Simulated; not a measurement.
What each rung costs, and what it gives

Saddle point of CH4O2Si, closed shell (SiH₄ + CO₂ → CH₄O₂Si ([O][CH][O][SiH3]); bonds formed: Si1–O6, H2–C7; bonds broken: Si1–H2), PBE0-D4/def2-TZVP structure:

| atom | x (Å) | y (Å) | z (Å) |
| --- | --- | --- | --- |
| Si1 | -0.5671 | -0.5091 | -0.5243 |
| H2 | 0.8045 | 0.4294 | -0.4480 |
| H3 | -0.2458 | -0.6617 | -1.9824 |
| H4 | -1.8617 | 0.1998 | -0.4847 |
| H5 | -0.4689 | -1.8706 | 0.0400 |
| O6 | -0.2002 | 0.2184 | 1.3688 |
| C7 | 0.8019 | 0.7618 | 0.9029 |
| O8 | 1.7373 | 1.4320 | 1.1279 |

Barriers are electronic and count from the start structure reached by relaxing down the imaginary mode.

Program: an electronic-structure code. Basis: as named in each row. Cores are frozen in the correlated methods. B3LYP uses VWN-RPA correlation. Extrapolation: Hartree–Fock as exp(−7.88 √X), correlation as X^−2.97.

Times are rough, for one single point on 2 threads of a shared host (Arm Neoverse V1).

The estimate by CCSD(T) at an estimated basis limit (MP2 extrapolated from triple and quadruple zeta, plus CCSD(T) − MP2 in triple zeta) is 1.890 eV.

| method | basis | time (s) | barrier (eV) | method less estimate |
| --- | --- | --- | --- | --- |
| HF | STO-3G | under 1 | 3.358 | 1.468 |
| PBE-D4 | STO-3G | under 1 | 2.056 | 0.166 |
| SPW92 | def2-SVP | under 1 | 1.249 | -0.641 |
| B3LYP-D4 | 6-31G | under 1 | 2.198 | 0.308 |
| PBE-D4 | def2-SVP | under 1 | 1.640 | -0.250 |
| PBE0-D4 | def2-SVP | under 1 | 1.793 | -0.096 |
| SPW92 | def2-TZVPP | 1 | 1.171 | -0.719 |
| PBE-D4 | def2-TZVPP | 2 | 1.556 | -0.334 |
| BLYP-D4 | def2-TZVPP | 2 | 1.785 | -0.105 |
| CCSD(T) | def2-SVP | 2 | 2.254 | 0.364 |
| BHLYP-D4 | def2-TZVPP | 2 | 2.017 | 0.127 |
| PBE0-D4 | def2-TZVPP | 3 | 1.693 | -0.197 |
| B3LYP-D4 | def2-TZVPP | 3 | 1.867 | -0.023 |
| CAM-B3LYP-D4 | def2-TZVPP | 3 | 1.899 | 0.009 |
| r2SCAN-D4 | def2-TZVPP | 4 | 1.671 | -0.219 |
| wB97M-V | def2-SVP | 4 | 1.886 | -0.004 |
| RPA on PBE | def2-TZVPP | 4 | 1.961 | 0.071 |
| B2PLYP | def2-TZVPP | 5 | 1.948 | 0.058 |
| r2SCAN0-D4 | def2-TZVPP | 5 | 1.759 | -0.131 |
| PBE-QIDH | def2-TZVPP | 5 | 1.830 | -0.060 |
| wB97X-V | def2-TZVPP | 8 | 1.876 | -0.014 |
| wB97M-V | def2-TZVPP | 8 | 1.822 | -0.068 |
| B97M-V | def2-TZVPP | 9 | 1.806 | -0.084 |
| MP2 | def2-QZVPP | 16 | 1.900 | 0.010 |
| CCSD(T) | def2-TZVPP | 55 | 1.952 | 0.062 |

All methods are single points on the PBE0-D4 structures.

T1 diagnostic: at most 0.020.

Labels in which every atom is bracketed show which atoms are joined, not bond orders.
